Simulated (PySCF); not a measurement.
The aim was a calculation of hexane (C$_{6}$H$_{14}$), singlet, geometry from GFN2-xTB with SCAN/STO-3G run with PySCF.

The PySCF input:
```python
from pyscf import gto, scf, dft

mol = gto.M(
    atom='''
C     2.844660    0.875284   -0.363333
C     1.834965    0.041423    0.415963
C     0.454312    0.064508   -0.235878
C    -0.560375   -0.762179    0.550952
C    -1.926619   -0.855497   -0.129382
C    -2.668120    0.475553   -0.174291
H     2.948184    0.497893   -1.378536
H     2.522611    1.913176   -0.416410
H     3.820599    0.843247    0.115703
H     2.188230   -0.990690    0.477858
H     1.757957    0.425177    1.436054
H     0.114427    1.099229   -0.304934
H     0.529932   -0.330339   -1.252127
H    -0.683510   -0.330329    1.547158
H    -0.163982   -1.773062    0.677887
H    -1.797000   -1.232778   -1.146484
H    -2.537362   -1.579826    0.415310
H    -2.774041    0.885533    0.827937
H    -3.661875    0.339937   -0.595508
H    -2.137105    1.198278   -0.788088
''',
    basis='sto-3g',
    charge=0,
    spin=0,
    verbose=4,
)

mf = dft.RKS(mol)
mf.xc = 'scan'
mf.grids.level = 0
mf.kernel()
```

The log (banner, timings and long lists left out):

```
PySCF version 2.14.0

[INPUT] verbose = 4
[INPUT] num. atoms = 20
[INPUT] num. electrons = 50
[INPUT] charge = 0
[INPUT] spin (= nelec alpha-beta = 2S) = 0
[INPUT] symmetry False subgroup None
[INPUT] Mole.unit = angstrom
[INPUT] Symbol           X                Y                Z      unit          X                Y                Z       unit  Magmom
[...]
nuclear repulsion = 248.666129213802
number of shells = 32
number of NR pGTOs = 132
number of NR cGTOs = 44
basis = sto-3g
ecp = {}

******** <class 'pyscf.dft.rks.RKS'> ********
method = RKS
initial guess = minao
damping factor = 0
level_shift factor = 0
DIIS = <class 'pyscf.scf.diis.CDIIS'>
diis_start_cycle = 1
diis_space = 8
diis_damp = 0
SCF conv_tol = 1e-09
SCF conv_tol_grad = None
SCF max_cycles = 50
direct_scf = True
direct_scf_tol = 1e-13
XC library pyscf.dft.libxc version 7.1.2
    S. Lehtola, C. Steigemann, M. J. T. Oliveira, and M. A. L. Marques,  SoftwareX 7, 1–5 (2018)
XC functionals = scan
    J. Sun, A. Ruzsinszky, and J. P. Perdew,  Phys. Rev. Lett. 115, 036402 (2015)
    J. Sun, A. Ruzsinszky, and J. P. Perdew,  Phys. Rev. Lett. 115, 036402 (2015)
radial grids:
    Treutler-Ahlrichs [JCP 102, 346 (1995); DOI:10.1063/1.469408] (M4) radial grids

becke partition: Becke, JCP 88, 2547 (1988); DOI:10.1063/1.454033
pruning grids: <function nwchem_prune>
grids dens level: 0
symmetrized grids: False
atomic radii adjust function: <function treutler_atomic_radii_adjust>
small_rho_cutoff = 0
Set gradient conv threshold to 3.16228e-05
Initial guess from minao.
tot grids = 15200
init E= -234.172598273514
[...]
cycle= 1 E= -234.121513119559  delta_E= 0.0511  |g|= 0.257  |ddm|= 5.12
[...]
cycle= 2 E= -234.127992571107  delta_E= -0.00648  |g|= 0.213  |ddm|= 0.661
[...]
cycle= 3 E= -234.143202308552  delta_E= -0.0152  |g|= 0.0024  |ddm|= 0.302
[...]
cycle= 4 E= -234.143203463516  delta_E= -1.15e-06  |g|= 0.00172  |ddm|= 0.00597
[...]
cycle= 5 E= -234.143204415416  delta_E= -9.52e-07  |g|= 0.000133  |ddm|= 0.00248
[...]
cycle= 6 E= -234.143204421874  delta_E= -6.46e-09  |g|= 2.31e-05  |ddm|= 0.000253
[...]
cycle= 7 E= -234.143204422103  delta_E= -2.29e-10  |g|= 5.29e-06  |ddm|= 4.84e-05
[...]
Extra cycle  E= -234.143204422105  delta_E= -2.22e-12  |g|= 4.45e-06  |ddm|= 1.36e-05
converged SCF energy = -234.143204422105
```

**Question.** What went wrong, and how is it mended?

**Answer.** grids.level = 0 is too coarse. The run ends without an error, but with the wrong result: -234.14320 Eh against -234.16269 Eh for the correct input (12.23 kcal/mol). Signs: electrons on the grid 49.989 in place of 50.000. Mend: leave the default.
```diff
 mf.xc = 'scan'
-mf.grids.level = 0
 mf.kernel()
```
